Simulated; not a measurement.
Question: These are the eigenvalues of the occupied orbitals of an atom or ion with whole-number occupations (eV). Method: Dirac Kohn-Sham, PBEsol, spin-unpolarised, spherical densities, point nucleus; computed with a radial shooting solver on a logarithmic mesh with Libxc functionals.

| orbital | eigenvalue |
|---|---|
| 1s1/2 | -161782.2 |
| 2s1/2 | -31889.34 |
| 2p1/2 | -30843.92 |
| 2p3/2 | -23254.33 |
| 3s1/2 | -8387.601 |
| 3p1/2 | -7919.488 |
| 3p3/2 | -6110.940 |
| 3d3/2 | -5423.787 |
| 3d5/2 | -5092.062 |
| 4s1/2 | -2311.628 |
| 4p1/2 | -2094.367 |
| 4p3/2 | -1592.662 |
| 4d3/2 | -1265.377 |
| 4d5/2 | -1179.530 |
| 4f5/2 | -748.3471 |
| 4f7/2 | -723.8295 |
| 5s1/2 | -567.4400 |
| 5p1/2 | -475.5952 |
| 5p3/2 | -339.6888 |
| 5d3/2 | -209.2688 |
| 5d5/2 | -189.5532 |
| 6s1/2 | -101.3057 |
| 6p1/2 | -72.3225 |
| 6p3/2 | -49.3556 |
| 5f5/2 | -42.3750 |
| 5f7/2 | -39.0366 |
| 7s1/2 | -20.7496 |
| 6d3/2 | -19.6039 |
| 6d5/2 | -18.0992 |

Which element is it, and in what charge state? The configuration may be excited. Open shells, if any, are shared by 2j + 1.

Answer: Z = 105, dubnium, charge +2: Db2+ in [Rn] 5f14 6d2 7s1. The list shows which subshells hold electrons but not how many an open one holds; the 1s level, -5945.4 hartree, gives Z - s = 109.0 by -(Z - s)^2/2, which with screening and relativity narrows Z to a few neighbours, and the depths of the outer levels then fix element, charge and occupations together.

Time and hardware: the calculation behind this took 0.33 s of wall time on one thread (processor not recorded).
